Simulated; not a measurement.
Reading a saddle point

A first-order saddle point of CH$_{6}$AlFOS, closed shell, PBE0-D4/def2-TZVP, with one imaginary mode of 779i cm⁻¹:

| atom | x (Å) | y (Å) | z (Å) |
| --- | --- | --- | --- |
| Al1 | -0.3436 | 0.4097 | 0.3562 |
| O2 | 1.2323 | 1.2437 | 0.0566 |
| C3 | -1.1924 | -0.5054 | -1.1233 |
| F4 | -1.2250 | 1.2852 | 1.4595 |
| H5 | 1.6457 | 0.2648 | 0.9380 |
| S6 | 1.1528 | -0.9997 | 1.6619 |
| H7 | 1.3720 | 2.1571 | 0.3175 |
| H8 | -0.4635 | -1.0137 | -1.7606 |
| H9 | -1.7420 | 0.1996 | -1.7547 |
| H10 | -1.9098 | -1.2527 | -0.7734 |
| H11 | 1.4735 | -1.7884 | 0.6221 |

Basis: def2-TZVPP and def2-QZVPP; cores frozen in the correlated methods. Extrapolation: Hartree–Fock as exp(−7.88 √X), correlation as X^−2.97.

Problem. Which contacts change along the imaginary mode, and what lies on either side? (A judgement: the text doesn't fix the answer.)

Solution. Computed: The step is CH₄AlFO ([CH3][Al]([OH])[F]) + H₂S → CH₄AlFS ([CH3][Al]([F])[SH]) + H₂O (still joined by a long Al–O bond), with the molecules in contact on both sides. Shortening one way: Al1–S6, O2–H5; lengthening the same way: Al1–O2, H5–S6.
```json
{"pair": "Al1–S6", "one side (Å)": "2.59", "saddle (Å)": "2.44", "other side (Å)": "2.23"}
{"pair": "O2–H5", "one side (Å)": "3.48", "saddle (Å)": "1.38", "other side (Å)": "0.97"}
{"pair": "Al1–O2", "one side (Å)": "1.71", "saddle (Å)": "1.81", "other side (Å)": "2.00"}
{"pair": "H5–S6", "one side (Å)": "1.34", "saddle (Å)": "1.54", "other side (Å)": "2.73"}
```

Problem. Which side is lower, and how far does the saddle lie above each? (To be estimated.)

Solution. Computed: The side with Al1–S6, O2–H5 short is lower by 0.251 eV; the saddle lies 0.671 eV above it and 0.420 eV above the other (CCSD(T) at an estimated basis limit (MP2 extrapolated from triple and quadruple zeta, plus CCSD(T) − MP2 in triple zeta); electronic energies).

T1 diagnostic: at most 0.012.

Labels in which every atom is bracketed show which atoms are joined, not bond orders.

For scale, one of the runs: CCSD(T)/def2-TZVPP, 261 basis functions, launched by `dft run in.yaml --threads 8 --pin off --events-out ev --progress --plain --max-ram 19148MiB`. Hardware: 8 CPU threads of an Arm Neoverse V1, shared host. Wall time 100 s; peak host memory 6.1 GiB.
